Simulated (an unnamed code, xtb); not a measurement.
Isomers of C3H7BF2O2 in order of energy

8 gas-phase structures of C3H7BF2O2, from a drawn sample of its isomers (lower ones may exist). Each was relaxed with GFN2-xTB; where two conformers were screened, the lower at r2SCAN-D4/def2-SVP is listed:

A. `OB(O)CCC(F)F`, a singlet
B. `COCB(F)OCF`, a singlet
C. `COC(OC)B(F)F`, a singlet
D. `C[C@H](B(O)O)C(F)F`, a singlet
E. `COCOCB(F)F`, a singlet
F. `COBOCC(F)F`, a singlet
G. `CB(F)OCOCF`, a singlet
H. `BO[C@H](C)OC(F)F`, a singlet

Which do you expect lowest at r2SCAN-D4/def2-SVP, and how would the others follow?

Calculated order at r2SCAN-D4/def2-SVP: D (0.0), A (2.0), G (13.6), E (21.1), C (25.5), B (28.3), F (34.6), H (64.0) kcal/mol.

Energies above the lowest of each column, in kcal/mol; the last columns are at B3LYP-D3(BJ)/def2-SVP geometries and were run for some of them only (a dash: not run or not comparable):

```
structure  GFN2-xTB  HF/STO-3G  r2SCAN-D4/def2-SVP  B3LYP-D3(BJ)/def2-SVP  CCSD(T)/def2-SVP + ΔMP2/def2-TZVPP
        D       0.0        6.2                 0.0                    0.0                                 0.0
        A       1.3        6.9                 2.0                    2.5                                 0.8
        G       0.6        0.0                13.6                   12.5                                13.8
        E       9.8        4.0                21.1                      –                                   –
        C      13.4        7.3                25.5                      –                                   –
        B      13.1       10.0                28.3                      –                                   –
        F       8.3       16.0                34.6                      –                                   –
        H      25.0       46.9                64.0                      –                                   –
```

CCSD(T)/def2-SVP + ΔMP2/def2-TZVPP puts D lowest of those it was run on, with A within 1 kcal/mol; HF/STO-3G picks G. Flexible structures stand in one conformer each, not always the lowest. Frequencies (GFN2-xTB) were run for A, D, G alone. ΔMP2 is the change of the MP2 energy from the smaller to the larger basis.

Over these structures GFN2-xTB departs from r2SCAN-D4/def2-SVP by 9.1 kcal/mol on average once a common shift is removed. The r2SCAN-D4/def2-SVP energy: about 2 s on a shared host (unnamed code).

Hardware used for the timed runs behind this: 4 threads of Arm Neoverse V1. The machines were shared with other jobs. The unnamed code was a development build.
